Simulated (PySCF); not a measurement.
# [Dy(ox)]+ at several levels of theory

Computed with PySCF 2.14.0 (density fitting, no spin-orbit coupling) at the geometry relaxed with PBE0:

```xyz
7
[Dy(ox)]+ (singlet in the valence; each metal's 4f electrons, 9 of them, lie in its core potential, out of spins and levels)
Dy    0.0000    0.0000   -0.7259
O     1.2495    0.0000    0.8249
O    -1.2495    0.0000    0.8249
C     0.7850    0.0000    2.1188
C    -0.7850    0.0000    2.1188
O     1.4509    0.0000    3.0880
O    -1.4509    0.0000    3.0880
```

| level | basis | state | HOMO (eV) | gap (eV) | charge on Dy1 (e) | population of f-type functions on Dy1 (polarisation alone where 4f lies in the core) | dipole about the centre of mass (D) | largest force component (eV/Å) |
| --- | --- | --- | --- | --- | --- | --- | --- | --- |
| PBE0 | Dy lcecp-1-SVP with ECP55, O def2-SVP, C def2-SVP | singlet | -12.13 | 4.02 | 1.52 | 0.07 | 11.18 | 0.00 |
| wB97X | the same | singlet | -14.37 | 8.38 | 1.56 | 0.07 | 11.91 | 0.07 |
| revPBE | the same | singlet | -10.62 | 1.92 | 1.37 | 0.06 | 9.96 | 1.42 |
| BP86 | the same | singlet | -10.82 | 2.17 | 1.38 | 0.06 | 10.00 | 1.26 |
| PBE | the same | singlet | -10.71 | 1.92 | 1.36 | 0.06 | 9.91 | 1.17 |

In the lcecp rows the 4f levels are missing from HOMO and gap, and the state counts the valence alone.

Charges are Mulliken's, which hang on the basis. The relaxation used the grid (50, 194), these runs (75, 302) or, all-electron (x2c bases, spin-free X2C Hamiltonian), (99, 590).

**Question.** What does PBE0 with Dy lcecp-1-TZVP with ECP55, O def2-TZVP, C def2-TZVP give here?

**Answer.** state singlet, HOMO (eV) -12.10, gap (eV) 4.02, charge on Dy1 (e) 1.72, population of f-type functions on Dy1 (polarisation alone where 4f lies in the core) 0.07, dipole about the centre of mass (D) 11.55, largest force component (eV/Å) 0.43. Time: 19 s on 2 threads of Arm Neoverse V2, on a shared host, from free ions and atoms.

In the first row's basis the gap widens with exact exchange: 1.9 to 2.2 eV for revPBE, PBE, BP86 (none); 4.0 eV for PBE0 (a fixed share); 8.4 eV for wB97X (rising or full at long range).

An lcecp potential fixes the number of 4f electrons, so in runs with it no electron can move into or out of that shell.
